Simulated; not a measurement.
`[CH3][InH][CH2]F` + `N[SiH2]C=[Se]` → `[CH3][In]([NH2])[CH2]F` + `[SiH3]C=[Se]`  (redistribution)

Calculated with an electronic-structure code (gas phase, PBE0-D4/def2-TZVP geometries, no zero-point term in ΔE). CBS: MP2 limit from def2 TZ/QZ plus the TZ coupled-cluster correction, frozen cores. Elements past krypton have def2 core potentials. For In, Se outer-core shells are correlated without core-valence functions, which leaves a few kJ/mol of doubt a bond. Scalar relativity is left out up to krypton. Each species was taken in one conformer, which may not be the lowest.

`[CH3][InH][CH2]F`:

Z-matrix (Å, degrees):
```
C
In 1 2.149
H 1 1.092 2 110.1
H 1 1.092 2 110.0 3 118.5
H 1 1.089 2 110.7 3 -120.8
C 2 2.186 1 119.0 3 121.4
H 2 1.734 1 122.9 3 -58.7
F 6 1.395 2 111.1 1 -0.0
H 6 1.095 2 111.4 1 120.2
H 6 1.095 2 111.3 1 -120.2
```

`N[SiH2]C=[Se]`:

Cartesian coordinates in Å:
```
N -0.929 -1.006 -0.572
Si -0.211 0.530 -0.450
C 1.149 0.420 0.834
Se 1.443 -0.985 1.843
H -1.794 -1.181 -1.053
H -0.737 -1.678 0.156
H 0.401 0.982 -1.731
H -1.119 1.632 -0.008
H 1.797 1.286 0.979
```

`[CH3][In]([NH2])[CH2]F`:

```xyz
12

C    -0.323    1.554   -1.416
In    0.088   -0.050   -0.058
N     1.596   -1.296   -0.556
C    -0.874   -0.586    1.821
F    -1.920    0.285    2.122
H    -1.377    1.553   -1.695
H    -0.100    2.511   -0.941
H     0.286    1.455   -2.315
H     2.161   -1.194   -1.383
H     1.907   -2.078   -0.005
H    -0.161   -0.554    2.651
H    -1.284   -1.600    1.775
```

`[SiH3]C=[Se]`:

Cartesian coordinates in Å:
```
Si 0.807 -0.002 0.072
C -1.041 0.085 -0.206
Se -2.226 -0.713 0.812
H 1.333 1.380 0.238
H 1.445 -0.594 -1.135
H 1.095 -0.821 1.271
H -1.413 0.664 -1.053
```

```csv
species,CCSD(T)/CBS(def2) energy (Eh)
`[CH3][InH][CH2]F`,-369.27803
`N[SiH2]C=[Se]`,-2785.54279
`[CH3][In]([NH2])[CH2]F`,-424.61358
`[SiH3]C=[Se]`,-2730.19682
```

**Question.** Work out ΔE.

**Answer.** ΔE = (-424.61358) + (-2730.19682) − (-369.27803) − (-2785.54279) = 0.01042 Eh = +27.4 kJ/mol.

Largest T1 diagnostic among the species: 0.014.

In def2-TZVPP, CCSD(T) changes the Hartree–Fock value by −11.2 kJ/mol (the triples alone add −2.1 kJ/mol) and MP2 changes it by −12.5 kJ/mol. From PBE to PBE0 (25 % exact exchange), in def2-TZVPP and without D4, ΔE moves by +6.2 kJ/mol.

Wall times of runs on species here (7 to 12 atoms): PBE0-D4/def2-TZVPP single point (4 runs), 2.5 to 12 s each on 2 to 4 threads; PBE0-D4/def2-TZVP relaxation (4 runs), 26 s to 3.4 min each on 2 to 4 threads; PBE0-D4/def2-TZVP vibrational analysis, 2.1 min on 2 threads; CCSD(T)/def2-TZVPP single point (4 runs), 65 s to 14 min each on 2 to 4 threads. They ran on various AMD EPYC, Arm Neoverse and Intel Xeon processors. The hosts were shared, so the times are rough. The program was a development build.
